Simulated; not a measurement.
Kinetic energies: the exact non-interacting value of the Kohn-Sham orbitals and orbital-free approximations, as 100 (|E| - |E exact|)/|E exact|, negative where the magnitude is too small. Species: Co4+ [Ar] 3d5; Hg [Hg]; Tb4+ [Xe] 4f7. All-electron calculation, non-relativistic Kohn-Sham, exchange-only B88, spin-polarised, spherical densities, point nucleus. Program: a radial shooting solver on a logarithmic mesh with Libxc functionals. Every spin shell is full or empty, so the densities are truly spherical. Functionals are evaluated on that one density, not self-consistently.

functional          Co4+       Hg     Tb4+
exact (hartree)  1377.63  18409.2  11224.0
Thomas-Fermi       -6.48    -4.62    -4.97
TF + vW           +45.13   +30.78   +33.14
TF + vW/5          +3.84    +2.46    +2.65
LC94               0.00    +0.02    -0.01
APBEK              +0.10    +0.04    +0.03
Perdew 92          -0.74    -0.68    -0.73
Pearson            -1.29    -0.84    -0.92
LKT               +24.85   +15.90   +17.28
DePristo-Kress     -0.08    -0.20    -0.20

Cost: 3 timed runs behind this needed 0.14 to 0.29 s of wall time each, on one thread (processor not recorded).
